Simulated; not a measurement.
Program: an electronic-structure code.

input.yaml

```yaml
crystal:
  periodic: [false, false, false]
  atoms:
    - { symbol: F, position_ang: [-1.527301, 1.600397, -0.312042] }
    - { symbol: Ge, position_ang: [-1.44231, 0.593981, 1.163976] }
    - { symbol: Si, position_ang: [0.44351, -0.826612, 0.619997] }
    - { symbol: F, position_ang: [-0.072859, -2.394426, 0.532672] }
    - { symbol: Si, position_ang: [1.186481, -0.066333, -1.492353] }
    - { symbol: H, position_ang: [-2.822621, -0.117853, 1.279957] }
    - { symbol: H, position_ang: [-1.243527, 1.600182, 2.337872] }
    - { symbol: H, position_ang: [1.505768, -0.753163, 1.682077] }
    - { symbol: H, position_ang: [1.603144, 1.36641, -1.344386] }
    - { symbol: H, position_ang: [2.36099, -0.876288, -1.960467] }
    - { symbol: H, position_ang: [0.073924, -0.183396, -2.486704] }
magnetization:
  spin_polarized: true
  initial_magnetization: 1
basis:
  gaussian: { orbitals: def2-SVP }
hamiltonian:
  xc: blyp
  dispersion: d4
neb:
  order_check: false
  images: 7
  f_tol: 0.05
  max_iterations: 8
  final_atoms:
    - { symbol: F, position_ang: [-1.18890316, 1.88702635, -0.07001848] }
    - { symbol: Ge, position_ang: [-1.28513026, 0.71234536, 1.27542297] }
    - { symbol: Si, position_ang: [0.28877859, -0.96220472, 0.5072296] }
    - { symbol: F, position_ang: [-0.51657889, -2.38507268, 0.26348389] }
    - { symbol: Si, position_ang: [1.13051266, -0.10861853, -1.53101476] }
    - { symbol: H, position_ang: [-2.77485819, 0.26475305, 1.349942] }
    - { symbol: H, position_ang: [-0.8879655, 1.51426602, 2.55150911] }
    - { symbol: H, position_ang: [1.36124065, -1.2137873, 1.53114837] }
    - { symbol: H, position_ang: [0.00041463, 0.10919941, -2.4878117] }
    - { symbol: H, position_ang: [1.81934608, 1.18967699, -1.23416676] }
    - { symbol: H, position_ang: [2.11834238, -1.06468496, -2.13512526] }
  initial_path:
    images:
      - { positions_ang: [[-1.527301, 1.600397, -0.312042], [-1.44231, 0.593981, 1.163976], [0.44351, -0.826612, 0.619997], [-0.072859, -2.394426, 0.532672], [1.186481, -0.066333, -1.492353], [-2.822621, -0.117853, 1.279957], [-1.243527, 1.600182, 2.337872], [1.505768, -0.753163, 1.682077], [1.603144, 1.36641, -1.344386], [2.36099, -0.876288, -1.960467], [0.073924, -0.183396, -2.486704]] }
      - { positions_ang: [[-1.73513048, 1.4940834, -0.26975872], [-1.41589198, 0.62073471, 1.15874153], [0.35469744, -0.8434046, 0.54502024], [-0.22608608, -2.35159509, 0.33913317], [1.21912956, -0.0580484, -1.45813547], [-2.65961724, -0.05879767, 1.53503399], [-1.05529527, 1.67793947, 2.17069155], [1.39518398, -0.89670533, 1.61231368], [1.42312144, 1.3747209, -1.39323447], [2.45180383, -0.6764818, -1.71743478], [0.31328381, -0.33954659, -2.50177172]] }
      - { positions_ang: [[-1.94295996, 1.38776979, -0.22747544], [-1.38947396, 0.64748841, 1.15350706], [0.26588487, -0.8601972, 0.47004347], [-0.37931316, -2.30876417, 0.14559433], [1.25177811, -0.04976381, -1.42391795], [-2.49661347, 0.00025767, 1.79011099], [-0.86706355, 1.75569694, 2.0035111], [1.28459997, -1.04024765, 1.54255036], [1.24309887, 1.38303179, -1.44208293], [2.54261766, -0.4766756, -1.47440256], [0.55264362, -0.49569717, -2.51683943]] }
      - { positions_ang: [[-2.15078944, 1.28145619, -0.18519216], [-1.36305593, 0.67424212, 1.14827259], [0.17707231, -0.8769898, 0.39506671], [-0.53254024, -2.26593326, -0.0479445], [1.28442667, -0.04147921, -1.38970042], [-2.33360971, 0.059313, 2.04518798], [-0.67883182, 1.83345442, 1.83633065], [1.17401595, -1.18378998, 1.47278704], [1.06307631, 1.39134269, -1.4909314], [2.63343149, -0.27686941, -1.23137034], [0.79200342, -0.65184776, -2.53190715]] }
      - { positions_ang: [[-2.35861892, 1.17514258, -0.14290888], [-1.33663791, 0.70099582, 1.14303812], [0.08825974, -0.8937824, 0.32008994], [-0.68576732, -2.22310235, -0.24148334], [1.31707523, -0.03319462, -1.35548289], [-2.17060595, 0.11836834, 2.30026498], [-0.49060009, 1.91121189, 1.66915021], [1.06343193, -1.32733231, 1.40302372], [0.88305375, 1.39965358, -1.53977987], [2.72424532, -0.07706321, -0.98833813], [1.03136323, -0.80799834, -2.54697486]] }
      - { positions_ang: [[-2.06618998, 1.35311353, -0.12468628], [-1.323761, 0.70383321, 1.17613433], [0.13838945, -0.91088798, 0.36687486], [-0.64347021, -2.26359493, -0.11524153], [1.27043458, -0.05205059, -1.39936586], [-2.32166901, 0.15496452, 2.06268423], [-0.58994144, 1.81197542, 1.88973993], [1.13788411, -1.29894605, 1.43505488], [0.66239397, 1.07704004, -1.77678783], [2.49802051, 0.23962184, -1.04979528], [1.30310802, -0.87217, -2.44401246]] }
      - { positions_ang: [[-1.77376104, 1.53108447, -0.10646368], [-1.31088409, 0.70667059, 1.20923055], [0.18851917, -0.92799356, 0.41365977], [-0.6011731, -2.30408751, 0.01100028], [1.22379394, -0.07090657, -1.44324883], [-2.47273207, 0.19156069, 1.82510349], [-0.68928279, 1.71273896, 2.11032966], [1.21233629, -1.2705598, 1.46708604], [0.44173419, 0.75442649, -2.01379578], [2.2717957, 0.55630689, -1.11125244], [1.57485281, -0.93634165, -2.34105006]] }
      - { positions_ang: [[-1.4813321, 1.70905541, -0.08824108], [-1.29800718, 0.70950798, 1.24232676], [0.23864888, -0.94509914, 0.46044469], [-0.55887599, -2.3445801, 0.13724209], [1.1771533, -0.08976255, -1.48713179], [-2.62379513, 0.22815687, 1.58752275], [-0.78862415, 1.61350249, 2.33091939], [1.28678847, -1.24217355, 1.49911721], [0.22107441, 0.43181295, -2.25080374], [2.04557089, 0.87299194, -1.1727096], [1.8465976, -1.0005133, -2.23808766]] }
      - { positions_ang: [[-1.18890316, 1.88702635, -0.07001848], [-1.28513026, 0.71234536, 1.27542297], [0.28877859, -0.96220472, 0.5072296], [-0.51657889, -2.38507268, 0.26348389], [1.13051266, -0.10861853, -1.53101476], [-2.77485819, 0.26475305, 1.349942], [-0.8879655, 1.51426602, 2.55150911], [1.36124065, -1.2137873, 1.53114837], [0.00041463, 0.10919941, -2.4878117], [1.81934608, 1.18967699, -1.23416676], [2.11834238, -1.06468496, -2.13512526]] }
```

Run as:

```bash
$ dft run input.yaml --threads 2 --pin off --max-ram 3072MiB --backend cpu --events-out ev --progress --plain --runs-dir out
```

Task: Does this input run?

Result: The input was rejected before any iteration.

```
Error: a molecule whose nuclei and cores have a total charge of 84 cannot have a net charge of 0 together with 1 unpaired electrons
```

Run time: the BLYP-D4/def2-SVP path search behind this (11 atoms in its input) lasted 0.03 s of wall time on 2 threads of Arm Neoverse V2. The host was shared with other jobs. The program was a development build.
